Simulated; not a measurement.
The numbers below are computed, except where a source is named.
Bh, configuration [Rn] 5f14 6d5 7s1.75 6f0.25 (fractional occupations, a model configuration).

Code: a radial shooting solver on a logarithmic mesh with Libxc functionals. Model: Dirac Kohn-Sham, LDA (Slater exchange, Perdew-Zunger correlation), spin-unpolarised, spherical densities, finite nucleus; open shells fill j = l - 1/2 first; Fermi nuclear charge, rms radius 5.97 fm (estimated from 0.836 A^(1/3) + 0.57 fm).

Energy parts (hartree):
total: -41772.7073
kinetic: 56808.6050
electron-nucleus: -113100.6547
Hartree: 15139.8626
exchange-correlation: -620.5203

Orbitals (lengths in bohr, moments of r in powers of bohr; <r^-3> diverges for s and p1/2):
| orbital | occ. | eigenvalue (hartree) | <r^-3> | small-component weight |
|---|---|---|---|---|
| 1s1/2 | 2 | -6215.340 | - | 1.83e-01 |
| 2s1/2 | 2 | -1235.205 | - | 4.46e-02 |
| 2p1/2 | 2 | -1201.011 | - | 4.51e-02 |
| 2p3/2 | 4 | -893.0001 | 62060 | 3.52e-02 |
| 3s1/2 | 2 | -326.3827 | - | 1.56e-02 |
| 3p1/2 | 2 | -309.8768 | - | 1.57e-02 |
| 3p3/2 | 4 | -236.2006 | 16490 | 1.27e-02 |
| 3d3/2 | 4 | -210.1755 | 2979 | 1.26e-02 |
| 3d5/2 | 6 | -196.8646 | 2063 | 1.20e-02 |
| 4s1/2 | 2 | -90.50870 | - | 6.00e-03 |
| 4p1/2 | 2 | -82.57138 | - | 5.92e-03 |
| 4p3/2 | 4 | -61.96806 | 4718 | 4.78e-03 |
| 4d3/2 | 4 | -49.50391 | 827.0 | 4.56e-03 |
| 4d5/2 | 6 | -46.01915 | 553.1 | 4.31e-03 |
| 4f5/2 | 6 | -29.60031 | 148.0 | 3.97e-03 |
| 4f7/2 | 8 | -28.59545 | 135.2 | 3.86e-03 |
| 5s1/2 | 2 | -22.21334 | - | 2.21e-03 |
| 5p1/2 | 2 | -18.76367 | - | 2.10e-03 |
| 5p3/2 | 4 | -13.06676 | 1295 | 1.64e-03 |
| 5d3/2 | 4 | -8.02542 | 200.6 | 1.41e-03 |
| 5d5/2 | 6 | -7.20073 | 131.0 | 1.31e-03 |
| 5f5/2 | 6 | -1.42619 | 23.10 | 8.56e-04 |
| 5f7/2 | 8 | -1.27583 | 20.56 | 8.17e-04 |
| 6s1/2 | 2 | -3.59466 | - | 5.88e-04 |
| 6p1/2 | 2 | -2.45555 | - | 4.96e-04 |
| 6p3/2 | 4 | -1.43894 | 212.4 | 3.30e-04 |
| 6d3/2 | 4 | -0.25328 | 15.67 | 1.47e-04 |
| 6d5/2 | 1 | -0.19317 | 9.030 | 1.21e-04 |
| 6f5/2 | 0.25 | -0.00670 | 0.00002305 | 1.64e-07 |
| 6f7/2 | 0 | -0.00670 | 0.00002305 | 1.64e-07 |
| 7s1/2 | 1.75 | -0.32248 | - | 7.44e-05 |

The highest occupied level is 6f5/2 at -0.182 eV. The density falls to 0.001 e/bohr^3 at r = 4.61 bohr. The electron density at the nucleus is 2.234e+07 e/bohr^3. Summed over all electrons, <r^2> = 492.4 bohr^2, which gives a Langevin (diamagnetic) susceptibility term of -390 x 10^-6 cm^3/mol.

The calculation behind this needed 0.28 s of wall time on one thread (processor not recorded).
